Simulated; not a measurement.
Program: an electronic-structure code.

input.yaml

```yaml
crystal:
  periodic: [false, false, false]
  atoms:
    - { symbol: Al, position_ang: [0.0, 0.0, 0.0] }
    - { symbol: H, position_ang: [0.0, 0.0, 1.91] }
    - { symbol: Cl, position_ang: [1.9312, 0.0, -1.115] }
    - { symbol: Cl, position_ang: [-1.9312, 0.0, -1.115] }
    - { symbol: "N", position_ang: [0.0928, -2.1047, 0.7] }
    - { symbol: H, position_ang: [-0.4256, -2.8627, 0.1705] }
    - { symbol: H, position_ang: [0.6555, -2.3517, 1.5637] }
    - { symbol: H, position_ang: [0.0453, -1.027, 1.8385] }
basis:
  gaussian: { orbitals: def2-SVP }
hamiltonian:
  xc: hf
neb:
  order_check: false
  images: 7
  f_tol: 0.05
  max_iterations: 8
  final_atoms:
    - { symbol: Al, position_ang: [0.0, 0.0, 0.0] }
    - { symbol: H, position_ang: [0.0, 0.0, 1.91] }
    - { symbol: Cl, position_ang: [1.9312, 0.0, -1.115] }
    - { symbol: Cl, position_ang: [-1.9312, 0.0, -1.115] }
    - { symbol: "N", position_ang: [0.0928, -2.1047, 0.7] }
    - { symbol: H, position_ang: [-0.4256, -2.8627, 0.1705] }
    - { symbol: H, position_ang: [0.6555, -2.3517, 1.5637] }
  initial_path: idpp
```

Command:

```bash
$ dft run input.yaml --threads 2 --pin off --max-ram 3072MiB --backend cpu --events-out ev --progress --plain --runs-dir out
```

Question: What happens when this is run?

Answer: The program refused the input.

```
Error: invalid value for `neb.final_atoms`: lists 7 atoms but crystal.atoms has 8 — the final endpoint must contain the same atoms in the same order
```

Time and hardware: the run behind this (8 atoms in its input) lasted 0.03 s of wall time on 2 threads of Arm Neoverse V1. The host was shared, and the program was a development build.
